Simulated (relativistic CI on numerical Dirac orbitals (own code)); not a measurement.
## Th61+: sensitivity of the levels to the model

Base calculation: Dirac-Coulomb-Breit CI, separate exchange-only KLI orbitals for each configuration, model QED (radiative potential, 1s self-energy scaled to tabulated hydrogen-like ionisation energies), unscaled Slater integrals.

Configuration list (outside the closed core [Ar]): 3d¹⁰4s, 3d¹⁰4p, 3d¹⁰4d, 3d¹⁰4f, 3d¹⁰5s, 3d¹⁰5p, 3d¹⁰5d, 3d¹⁰5f, 3d¹⁰5g, 3d⁹4p², 3d¹⁰6s, 3d⁹4s², 3d⁸4s4p², 3d¹⁰6p, 3d⁹4p4d, 3d¹⁰6d, 3d¹⁰6f, 3d⁹4p4f, 3d⁹4s4p, 3d⁸4s4d², 3d⁹4d², 3d¹⁰7s, 3d⁹4d4f, 3d⁸4s4f², 3d⁹4s4d, 3d⁹4f², 3d¹⁰8s, 3d⁹4s4f, 3d⁸4s²4p, 3d⁹4s5s, 3d⁸4s²4d, 3d⁹4s5p, 3d⁸4s²4f, 3d⁹4s5d, 3d⁸4s4p4d, 3d⁹4s5f. Levels of other configurations are missing.

The lowest level and the first level of each name with at least 55 % of one term (blank where a level has no safe partner in the second run):

| Level | Base (eV) | Shift (eV) |
| --- | --- | --- |
| 3d¹⁰4s ²S1/2 | 0.00 | 0.00 |
| 3d¹⁰4p ²P°1/2 | 142.45 | +2.91 |
| 3d¹⁰4p ²P°3/2 | 429.42 | +2.77 |
| 3d¹⁰4d ²D3/2 | 634.52 | +3.45 |
| 3d¹⁰4d ²D5/2 | 693.88 | +3.31 |
| 3d¹⁰4f ²F°5/2 | 909.44 | +3.44 |
| 3d¹⁰4f ²F°7/2 | 926.90 | +3.38 |
| 3d¹⁰5s ²S1/2 | 1715.76 | +1.75 |
| 3d¹⁰5p ²P°1/2 | 1784.65 | +3.13 |
| 3d¹⁰5p ²P°3/2 | 1921.11 | +3.05 |
| 3d¹⁰5d ²D3/2 | 2019.99 | +3.38 |
| 3d¹⁰5d ²D5/2 | 2049.10 | +3.31 |
| 3d¹⁰5f ²F°5/2 | 2145.58 | +3.38 |
| 3d¹⁰5f ²F°7/2 | 2155.36 | +3.35 |
| 3d¹⁰5g ²G7/2 | 2207.68 | +3.34 |
| 3d¹⁰5g ²G9/2 | 2211.97 | +3.33 |
| 3d⁹4s² ²D5/2 | 2542.26 | -3.48 |
| 3d¹⁰6s ²S1/2 | 2577.18 | +2.47 |
| 3d¹⁰6p ²P°1/2 | 2615.67 | +3.22 |
| 3d¹⁰6p ²P°3/2 | 2691.28 | +3.17 |
| 3d⁹4s² ²D3/2 | 2711.92 | -3.87 |
| 3d¹⁰6d ²D3/2 | 2746.39 | +3.35 |

At this charge energies of transitions that change n are usually good to better than 1 %, and those within a shell (Δn = 0) to a few per cent.

Problem. One thing was changed in a second run, which moved the levels as shown. Which?
A. QED terms removed
B. Breit term removed
C. configuration mixing switched off

Solution. A. QED terms removed. QED shifts follow the density of s (and p1/2) electrons at the nucleus, so configurations move by their count of such electrons; where none moves, the smaller shifts of p3/2 electrons and of j = l + 1/2 against j = l − 1/2 set the pattern.

LS names give the leading component of a level, which can be under half, so a name can repeat, a term be missing and a line seem to break the LS rules.

Cost: of two timed runs behind this, the shorter took 3 s of wall time and the longer 5.1 s, on one thread (processor not recorded).
